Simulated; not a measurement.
Geometry optimisation, UKS B3LYP-D4/STO-3G.

Input:

```yaml
crystal:
  periodic: [false, false, false]
  atoms:
    - { symbol: "N", position_ang: [0.3052, -3.1283, -0.391] }
    - { symbol: C, position_ang: [0.2218, -2.0066, 0.0094] }
    - { symbol: "N", position_ang: [0.1501, -0.7728, 0.5005] }
    - { symbol: C, position_ang: [-0.1179, 0.3425, -0.3023] }
    - { symbol: "N", position_ang: [-0.0254, 1.5222, 0.432] }
    - { symbol: F, position_ang: [-1.4782, 0.2493, -0.6768] }
    - { symbol: F, position_ang: [0.5989, 0.4239, -1.3963] }
    - { symbol: H, position_ang: [-0.2107, -0.6165, 1.4197] }
    - { symbol: H, position_ang: [0.9827, 1.6684, 0.5586] }
    - { symbol: H, position_ang: [-0.3432, 2.2668, -0.1508] }
magnetization:
  spin_polarized: true
basis:
  gaussian: { orbitals: STO-3G }
hamiltonian:
  xc: b3lyp
  dispersion: d4
relax:
  f_tol: 0.02
  max_steps: 40
```

Command:

```bash
$ dft run input.yaml --threads 1 --pin off --max-ram 2048MiB --backend cpu --events-out ev --progress --plain --runs-dir out
```

Question: Where does it end, and by what steps?

Answer: The forces met the threshold. Limits of this set-up: minimal basis. After 9 steps the energy has fallen by 1.308 eV; N3 moved furthest, 0.19 Å.

```
step  energy less start (eV)  largest force component (eV/Å)  accepted
   0                  0.0000                           4.907       yes
   1                 -1.1169                           2.018       yes
   2                 -1.2609                           0.424       yes
   3                 -1.2880                           0.327       yes
   4                 -1.2995                           0.177       yes
   5                 -1.3046                           0.124       yes
   6                 -1.3073                           0.063       yes
   7                 -1.3073                           0.123       yes
   8                 -1.3081                           0.053       yes
   9                 -1.3082                           0.017       yes
```

```xyz
10
Properties=species:S:1:pos:R:3
N 0.176 -3.181 -0.431
C 0.193 -2.072 0.033
N 0.335 -0.775 0.558
C -0.163 0.356 -0.369
N -0.080 1.607 0.493
F -1.484 0.174 -0.775
F 0.647 0.357 -1.507
H -0.136 -0.681 1.499
H 0.958 1.760 0.648
H -0.363 2.405 -0.145
```

Whether the end is a true minimum wasn't checked by a vibrational analysis.

Time of the run: 41 s on 1 thread of Arm Neoverse V2 (shared host), peak memory 0.15 GiB.
